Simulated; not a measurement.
Reactions of ClFGeH3N (`[NH2][GeH]([F])[Cl]`).

Gas-phase electronic energies from the program, PBE0-D4/def2-TZVP geometries. CBS: MP2 limit from def2 TZ/QZ plus the TZ coupled-cluster correction, frozen cores. This one scheme is used for every species, atoms too. DFT in def2-TZVPP. Open shells (•) are unrestricted, without spin–orbit coupling. Spin–orbit coupling would lower the free atoms: a little for F. Bonds to Br, Ge are less sure, by a few kJ/mol each and by 10 to 20 or more in all where they break to atoms, as the def2 sets lack core-valence functions. Scalar relativity is left out up to krypton. One conformer a species, not always the lowest.

```json
{"reaction": "`[NH2][GeH]([F])[Cl]` + HBr → `[F][GeH]([Cl])[Br]` + NH₃", "RPA@PBE/def2-TZVPP (kJ/mol)": "-48", "CCSD(T)/def2-SVP (kJ/mol)": "-42", "CCSD(T)/CBS(def2) (kJ/mol)": "-53"}
{"reaction": "`[NH2][GeH]([F])[Cl]` + CH₃OH → `C[O][GeH]([F])[Cl]` + NH₃", "RPA@PBE/def2-TZVPP (kJ/mol)": "-20", "CCSD(T)/def2-SVP (kJ/mol)": "-19", "CCSD(T)/CBS(def2) (kJ/mol)": "-18"}
{"reaction": "`[NH2][GeH]([F])[Cl]` + CH₃NH₂ → `C[NH][GeH]([F])[Cl]` + NH₃", "RPA@PBE/def2-TZVPP (kJ/mol)": "-3", "CCSD(T)/def2-SVP (kJ/mol)": "-2", "CCSD(T)/CBS(def2) (kJ/mol)": "-3"}
{"reaction": "`[NH2][GeH]([F])[Cl]` + F• → `[NH2][Ge]([F])[Cl]`• + H–F", "RPA@PBE/def2-TZVPP (kJ/mol)": "-180", "CCSD(T)/def2-SVP (kJ/mol)": "-175", "CCSD(T)/CBS(def2) (kJ/mol)": "-219"}
```

Largest T1 diagnostic: 0.014, for `[NH2][Ge]([F])[Cl]`•.

Wall times of runs on species here (2 to 10 atoms): PBE0-D4/def2-TZVPP single point (10 runs), 0.15 to 7 s each on 2 to 4 threads; PBE0-D4/def2-TZVP vibrational analysis (10 runs), 1.2 s to 4.4 min each on 2 to 4 threads, plus one NVIDIA H100 GPU for one of the runs. They ran on various AMD EPYC and Arm Neoverse processors (where recorded). Some hosts and some GPUs were shared, so the times are rough. The program was a development build.
